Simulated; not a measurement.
Ligand exchange: C3H4BF + Ge(CH3)F3 → C2HBF2 + Ge(CH3)2F2

Species: C3H4BF `C#CB(C)F`, singlet; Ge(CH3)F3, singlet; C2HBF2 `C#CB(F)F`, singlet; Ge(CH3)2F2, singlet. The partners trade CH3 for F: B–CH3 and Ge–F bonds give way to B–F and Ge–CH3.

Shapes, held fixed at every level: PBE0-D4/def2-TZVP. Programs: an electronic-structure code. The zero-point and thermal change to 298 K, harmonic and unscaled (PBE0-D4/def2-TZVP), is +1.1 kJ/mol.

```json
{"level": "SPW92/def2-TZVPP", "kind": "LDA", "ΔH(298 K) (kJ/mol)": "-70.3", "less CCSD(T)/def2-TZVPP": "-2.1", "core time (sum over the molecules)": "17 s"}
{"level": "PBE-D4/def2-TZVPP", "kind": "GGA", "ΔH(298 K) (kJ/mol)": "-64.6", "less CCSD(T)/def2-TZVPP": "+3.6", "core time (sum over the molecules)": "31 s"}
{"level": "B3LYP-D4/def2-TZVPP", "kind": "global hybrid", "ΔH(298 K) (kJ/mol)": "-66.4", "less CCSD(T)/def2-TZVPP": "+1.8", "core time (sum over the molecules)": "50 s"}
{"level": "BHLYP-D4/def2-TZVPP", "kind": "global hybrid", "ΔH(298 K) (kJ/mol)": "-67.2", "less CCSD(T)/def2-TZVPP": "+1.0", "core time (sum over the molecules)": "38 s"}
{"level": "CCSD(T)/def2-SVP", "kind": "coupled cluster or CI", "ΔH(298 K) (kJ/mol)": "-73.2", "less CCSD(T)/def2-TZVPP": "-5.0", "core time (sum over the molecules)": "1.7 min"}
{"level": "CCSD/def2-TZVPP", "kind": "coupled cluster or CI", "ΔH(298 K) (kJ/mol)": "-68.4", "less CCSD(T)/def2-TZVPP": "-0.2", "core time (sum over the molecules)": "–"}
{"level": "CCSD(T)/def2-TZVPP", "kind": "coupled cluster or CI", "ΔH(298 K) (kJ/mol)": "-68.2", "less CCSD(T)/def2-TZVPP": "0.0", "core time (sum over the molecules)": "28 min"}
```

The highest level, CCSD(T)/def2-TZVPP, gives ΔH(298 K) = -68.2 kJ/mol; the levels span -73.2 to -64.6. The column of differences is taken from that level and isn't an error. No measured value is set beside it here. Relativity is left out for Ge. Outer-core shells of Ge are correlated in most correlated rows, in sets that cover them unevenly. Core time is wall time times threads, on shared x86 and Arm servers, and rough.

Time and hardware: 28 timed runs behind this (inputs of 6 to 11 atoms) needed 0.45 s to 2.7 min of wall time each (median 2.4 s), on 2 to 4 threads of AMD EPYC 9R45 or Intel Xeon Platinum 8488C (where recorded). Of these: PBE-D4/def2-TZVPP single point (4 runs), 0.8 to 1.8 s each; B3LYP-D4/def2-TZVPP single point (4 runs), 1.4 to 3.5 s each; CCSD(T)/def2-SVP single point (4 runs), 1.4 to 7 s each; PBE0-D4/def2-TZVP vibrational analysis (4 runs), 31 s to 2.1 min each. The times give a sense of scale, and aren't a controlled comparison. Some hosts were shared, and the program was a development build.
